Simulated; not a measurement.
Correlation energies from several functionals, in hartree. Species: Rf3+ [Rn] 5f14 7s1; S4+ [Ne] 3s2. Method: non-relativistic Kohn-Sham, r2SCAN, spin-polarised, spherical densities, point nucleus; meta-GGA in the generalised Kohn-Sham scheme; computed with a radial shooting solver on a logarithmic mesh with Libxc functionals. Every spin shell is full or empty, so the densities are truly spherical. Functionals are evaluated on that one density, not self-consistently.

functional	Rf3+	S4+
PW92	-11.073	-1.0300
PZ	-11.088	-1.0281
Wigner	-5.4867	-0.63344
Chachiyo	-10.965	-1.0130
PBE	-6.6681	-0.44894
PBEsol	-7.4164	-0.53354
P86	-7.4581	-0.51995
TPSS	-6.6631	-0.45370
revTPSS	-6.7071	-0.46503
SCAN	-6.7297	-0.45459
r2SCAN	-6.7304	-0.45874
B95	-8.3677	-0.55464
Tao-Mo	-6.5511	-0.40952

Time and hardware: of two timed runs behind this, the shorter needed 0.1 s of wall time and the longer 0.31 s, on one thread of Arm Neoverse V2. The hosts were shared, so the times are rough.
